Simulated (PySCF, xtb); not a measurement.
Ga(F)3(NH3) (F3GaH3N), SMILES N.[F][Ga]([F])[F] (of its parts, which are bonded in the computed structure), neutral, multiplicity 1.

GFN2-xTB (xtb 6.7.1) at its own geometry gives an orbital gap of 6.01 eV and a dipole moment of 7.36 D.

The structure is a stationary point at r2SCAN-D4/def2-SVP. The structure was generated by enumeration; whether it is a known compound was not checked.

Task: What does r2SCAN/def2-TZVP in PySCF give? (The exact figures need the calculation; the answer reports its results.)

Result: gap 7.72 eV (levels -8.75 and -1.03 eV), dipole 6.46 D.
